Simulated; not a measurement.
Si2C2. Total charge 0; singlet. Geometry PBE-D4/def2-TZVP.

| atom | x (Å) | y (Å) | z (Å) |
| --- | --- | --- | --- |
| Si1 | 0.202 | 1.652 | -0.335 |
| Si2 | -0.201 | -1.652 | 0.336 |
| C3 | -0.480 | 0.163 | 0.516 |
| C4 | 0.479 | -0.164 | -0.517 |

The structure comes from a short search, and lower isomers may exist.

Question: Estimate the orbital energies around the gap (eV) with LDA (SPW92)/def2-TZVP, PBE-D4/def2-SVP, PBE-D4/def2-TZVP, r2SCAN-D4/def2-TZVP, r2SCANh-D4/def2-TZVP.

Answer: 
```
orbital  LDA (SPW92)/def2-TZVP  PBE-D4/def2-SVP  PBE-D4/def2-TZVP  r2SCAN-D4/def2-TZVP  r2SCANh-D4/def2-TZVP
 HOMO−5                 -10.84           -10.70            -10.84               -11.50                -12.10
 HOMO−4                  -9.08            -8.95             -8.95                -9.24                 -9.72
 HOMO−3                  -8.99            -8.87             -8.78                -9.04                 -9.41
 HOMO−2                  -6.72            -6.63             -6.62                -6.84                 -7.22
 HOMO−1                  -6.41            -6.31             -6.26                -6.50                 -6.88
   HOMO                  -6.03            -5.86             -5.91                -6.16                 -6.60
   LUMO                  -4.10            -3.95             -3.92                -3.83                 -3.52
 LUMO+1                  -2.31            -2.01             -2.07                -1.87                 -1.50
 LUMO+2                  -2.23            -1.98             -2.07                -1.85                 -1.45
 LUMO+3                  -1.75            -1.48             -1.64                -1.48                 -1.20
 LUMO+4                   0.08             0.65              0.21                 0.59                  0.88
 LUMO+5                   0.19             0.89              0.32                 0.87                  1.11
```

Cost: 5 timed runs behind this (inputs of 4 atoms) took 0.3 to 1.6 s of wall time each (median 0.6 s), on 4 threads of Arm Neoverse V2. Among them: PBE-D4/def2-SVP single point, 0.3 s; PBE-D4/def2-TZVP single point, 0.6 s; r2SCAN-D4/def2-TZVP single point, 1.4 s; r2SCANh-D4/def2-TZVP single point, 1.6 s. Launch command: `dft run in.yaml --threads 4 --pin off --events-out ev --progress --plain --max-ram 3916MiB`. Each time covers all that its run computed. The hosts were shared with other jobs. The program was a development build.
